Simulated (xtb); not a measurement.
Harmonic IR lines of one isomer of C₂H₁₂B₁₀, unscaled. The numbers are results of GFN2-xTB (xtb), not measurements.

wavenumber (cm⁻¹): 742 (vw), 976 (w), 1044 (m), 2596 (m), 2604 (vs), 3039 (w)

### Question
Name which structure gives these lines.
(A) meta-carborane
(B) para-carborane
(C) ortho-carborane

### Answer
B, para-carborane
